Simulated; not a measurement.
Species: Pu75+. Configuration: [Ar] 3d1.

All-electron calculation, scalar-relativistic Kohn-Sham, PBE, spin-unpolarised, spherical densities, point nucleus. Program: a radial shooting solver on a logarithmic mesh with Libxc functionals.

Energy parts (eV):
total: -619171.80
kinetic: 766694.06
electron-nucleus: -1437773.35
Hartree: 58750.44
exchange-correlation: -6842.95

Orbitals (lengths in bohr, moments of r in powers of bohr):
orbital  occ.  eigenvalue (eV)      <r>
1s          2        -128869.1  0.01320
2s          2        -29372.74  0.05505
2p          6        -25317.90  0.05152
3s          2        -11439.12   0.1359
3p          6        -10282.00   0.1382
3d          1        -9482.233   0.1236

The highest occupied level is 3d at -9482.2 eV. Summed over all electrons, <r^2> = 0.2197 bohr^2, which gives a Langevin (diamagnetic) susceptibility term of -0.174 x 10^-6 cm^3/mol.

The run behind this took 0.1 s (wall time) on one thread (processor not recorded).
